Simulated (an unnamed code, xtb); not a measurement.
One start relaxed at several levels (xtb for GFN2-xTB, else the unnamed code in def2-TZVP; correlated levels with the program's default frozen cores; the unnamed code runs restricted): SiF3(OH), start shape: square pyramidal with the centre at the apex.

```xyz
6

Si    -0.2273     0.3839     0.4360
F     -0.5179     1.0189    -1.0351
F     -1.8414     0.1874     0.3481
F     -0.3621    -1.1527     0.9582
O      1.0252    -0.3590    -0.4712
H      1.9235    -0.0785    -0.2359
```
Charge 0, spin multiplicity 1.

MP2 started from a stationary point reached with PBE0/def2-TZVP. The start has about Cs symmetry, which a relaxation tends to keep; saddle points are then followed down their imaginary modes, and whether a run stops on one can hang on numerical noise. Bonds are judged by distance (1.2 times the sum of covalent radii, 1.32 for bridging hydrogen, 1.5 where pieces are held stiffly; atoms across a flat four-ring of two O, N, S or halogen bridges, and doubly bridged s-block atoms, are not joined).

```csv
level,first stationary point,lowering from it (kcal/mol),final structure,point group,F–Si bonds (Å),O–Si bonds (Å),O–H bonds (Å),lowest mode (cm⁻¹),"rough cost (core-s, shared machine)"
GFN2-xTB,"first-order saddle, 155i cm⁻¹",0.3,"same bonds, tetrahedral",Cs,1.571 to 1.581,1.588,0.954,146,-
PBE,"first-order saddle, 147i cm⁻¹",0.3,"same bonds, tetrahedral",Cs,1.583 to 1.591,1.622,0.969,138,200
PBE0,"first-order saddle, 147i cm⁻¹",0.3,"same bonds, tetrahedral",Cs,1.565 to 1.572,1.604,0.958,137,300
MP2,"first-order saddle, 158i cm⁻¹",0.3,"same bonds, tetrahedral",Cs,___,___,___,___,900 (from a pre-relaxed start)
```

**Question.** Estimate the withheld MP2 entries.

**Answer.** 
- MP2, F–Si bonds (Å): 1.569 to 1.576
- MP2, O–Si bonds (Å): 1.611
- MP2, O–H bonds (Å): 0.961
- MP2, lowest mode (cm⁻¹): 145
